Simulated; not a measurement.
Basis sets compared for ScCl phthalocyanine (C₃₂H₁₆ClN₈Sc). Charge 0, multiplicity 1. Geometry r2SCAN-D4/def2-SVP. The program on 4 threads of AMD EPYC 7R13 on a shared host and a share (37 GiB) of an NVIDIA H100 80GB HBM3; times are rough, and most runs start from earlier orbitals.

Cartesian coordinates in Å:
```
C 2.8747 0.1088 5.9200
C 3.8000 -0.7693 5.3188
C 3.7181 -1.0914 3.9622
C 2.6906 -0.5032 3.2204
C 1.7639 0.3756 3.8224
C 1.8406 0.6889 5.1818
C 0.8345 0.7796 2.7751
N -0.2192 1.5540 2.9912
C -1.1370 1.8416 2.0792
N -1.1534 1.4571 0.7566
C -2.3329 1.8797 0.1834
N -2.7650 1.6347 -1.0453
C -2.1304 0.8733 -1.9252
N -0.9095 0.2540 -1.7706
C -0.6593 -0.5224 -2.8807
N 0.3671 -1.3370 -3.0802
C 1.3147 -1.5810 -2.1863
N 1.4539 -1.0163 -0.9375
C 2.5106 -1.6186 -0.2907
N 2.9134 -1.4171 0.9559
C 2.3058 -0.6158 1.8193
N 1.2096 0.1864 1.5897
C 3.1190 -2.5957 -1.1845
C 4.2051 -3.4611 -1.0304
C 4.5240 -4.2936 -2.1055
C 3.7711 -4.2705 -3.2978
C 2.6791 -3.4131 -3.4493
C 2.3658 -2.5720 -2.3785
C -1.7556 -0.3634 -3.8275
C -1.9933 -0.9130 -5.0898
C -3.1761 -0.5514 -5.7383
C -4.1016 0.3267 -5.1373
C -3.8704 0.8682 -3.8708
C -2.6822 0.5158 -3.2258
C -3.1046 2.6171 1.1756
C -4.3475 3.2527 1.1160
C -4.8121 3.8712 2.2789
C -4.0594 3.8480 3.4713
C -2.8219 3.2036 3.5350
C -2.3516 2.5929 2.3697
H 2.9719 0.3360 6.9855
H 4.5959 -1.2037 5.9307
H 4.4271 -1.7738 3.4864
H 1.1145 1.3668 5.6377
H 4.7777 -3.4739 -0.0994
H 5.3723 -4.9795 -2.0253
H 4.0526 -4.9380 -4.1174
H 2.0857 -3.3887 -4.3669
H -1.2707 -1.5962 -5.5435
H -3.3938 -0.9553 -6.7312
H -5.0172 0.5851 -5.6770
H -4.5823 1.5462 -3.3931
H -4.9234 3.2613 0.1870
H -5.7768 4.3870 2.2688
H -4.4574 4.3441 4.3614
H -2.2321 3.1740 4.4549
Sc 0.5728 0.8400 -0.3446
Cl 1.8048 2.6448 -1.0846
```

Single mean-field runs in def2-SVP, def2-TZVP are fitted with def2-universal-jkfit. The restricted singlet is unstable towards broken spin symmetry in Hartree–Fock (as tested in another run); at PBE-D4/def2-SVP, PBE-D4/def2-TZVP, PBE0-D4/def2-SVP, PBE0-D4/def2-TZVP this wasn't settled.

Binding counts from free atoms (C triplet, N quartet, H doublet, Sc doublet, Cl doublet) in the same basis, without a counterpoise term.

```tsv
level	functions	energy (Eh)	HOMO (eV)	LUMO (eV)	binding per atom (eV)	wall time
PBE-D4/def2-SVP	689	-2884.6288	-5.07	-3.65	6.01	12 s
PBE0-D4/def2-SVP (with forces)	689	-2884.7583	-5.54	-3.22	5.83	14 s
```

Estimate the rows for PBE-D4/def2-TZVP, PBE0-D4/def2-TZVP.


```tsv
level	functions	energy (Eh)	HOMO (eV)	LUMO (eV)	binding per atom (eV)	wall time
PBE-D4/def2-TZVP	1418	-2886.6227	-5.10	-3.71	–	19 s
PBE0-D4/def2-TZVP	1418	-2886.7423	-5.51	-3.23	5.72	24 s
```
